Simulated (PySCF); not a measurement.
Ligands exchanged one at a time, Ge F-OCH3. Gas-phase values, no solvent. One relaxed conformer stands for each flexible species; it need not be the lowest. Strings in code marks are SMILES.

All values below come from B3LYP-D3(BJ)/def2-TZVP // B3LYP-D3(BJ)/def2-SVP (PySCF). All candidates: neutral, multiplicity 1. B3LYP has the VWN-RPA correlation part, as in Gaussian. Excitations are Tamm–Dancoff values on a coarser integration grid. The basis has no diffuse functions, so Rydberg states are missing or too high.

```
Item                                            Value
-------------------------------------------  --------
HOMO                                         -8.57 eV
brightest of the four lowest singlets (TDA)   7.15 eV
T1 excitation (TDA)                           5.92 eV
```

Q: Name which member has these values.
A) `C[O][Ge]([F])([F])[O]C` (C–O–Ge–F torsion 170°, F–Ge–O–C torsion 67°)
B) `C[O][Ge]([F])([F])[F]`
C) `C[O][Ge]([F])([O]C)[O]C`

A: A, `C[O][Ge]([F])([F])[O]C` (C–O–Ge–F torsion 170°, F–Ge–O–C torsion 67°). The others give `C[O][Ge]([F])([F])[F]`: -9.13 eV, 7.14 eV, 5.79 eV; `C[O][Ge]([F])([O]C)[O]C`: -8.17 eV, 7.35 eV, 6.08 eV
